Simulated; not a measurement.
The same stannylene extrusion along the group C, Si, Ge, Sn.

Isolated molecules relaxed with PBE0-D4/def2-TZVP; ΔE leaves out vibrations. CBS: MP2 limit from def2 TZ/QZ plus the TZ coupled-cluster correction, frozen cores. This one scheme is used for every species. DFT in def2-TZVPP. Elements past krypton have def2 core potentials. For Ge, Sn outer-core shells are correlated without core-valence functions, which leaves a few kJ/mol of doubt a bond. Scalar relativity is left out up to krypton. Each species was taken in one conformer, which may not be the lowest.

```tsv
reaction	CCSD(T)/CBS(def2) (eV)
`NC(N)(F)F` → `F[C]F` + `NN`	4.34
`N[Si](N)(F)F` → `F[Si]F` + `NN`	5.00
`[NH2][Ge]([NH2])([F])[F]` → `[F][Ge][F]` + `NN`	2.80
`[NH2][Sn]([NH2])([F])[F]` → `[F][Sn][F]` + `NN`	?
```

Fill in the missing values. (Best estimate.)

The calculation gave: `[NH2][Sn]([NH2])([F])[F]` → `[F][Sn][F]` + `NN`: +1.51 eV.

Largest T1 diagnostic: 0.017, for `F[C]F`.

Wall times of runs on species here: PBE0-D4/def2-TZVP vibrational analysis (9 runs), 3.8 s to 6.4 min each. They ran on 2 to 4 threads of various AMD EPYC and Arm Neoverse processors (where recorded). Some shared hosts; development build.
